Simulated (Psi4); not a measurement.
Here is a job for Psi4.
```
memory 2 GB

molecule {
0 2
  O     0.07101639   -0.66456001    0.19109071
  C    -0.06692834    0.67303357   -0.09082657
  C     1.35818535   -1.19034893    0.02589577
  C    -1.44549983    1.21108447   -0.04695723
  H     0.68863969    1.12953665   -0.71319426
  H     1.29299347   -2.25508650    0.24458366
  H     1.71840718   -1.04941663   -1.00022698
  H     2.07110162   -0.72074430    0.71400912
  H    -1.97038421    1.09659057   -1.00448575
  H    -2.01653063    0.67958044    0.71033681
  H    -1.42690127    2.27340509    0.19157975
}

set basis 6-311g**
set reference uhf

energy('mp2')
print_variables()
```

Problem. What does this run give for the total energy, number of basis functions, SCF-reference <S^2>, nuclear repulsion energy, MP2 correlation energy?

Solution. 
```
Property                         Result
-------------------------  ------------
total energy               -193.2317 Eh
number of basis functions           114
SCF-reference <S^2>               0.762
nuclear repulsion energy    125.2764 Eh
MP2 correlation energy       -0.7011 Eh
```

These values belong to the state on which the SCF converged, which isn't shown to be the lowest.
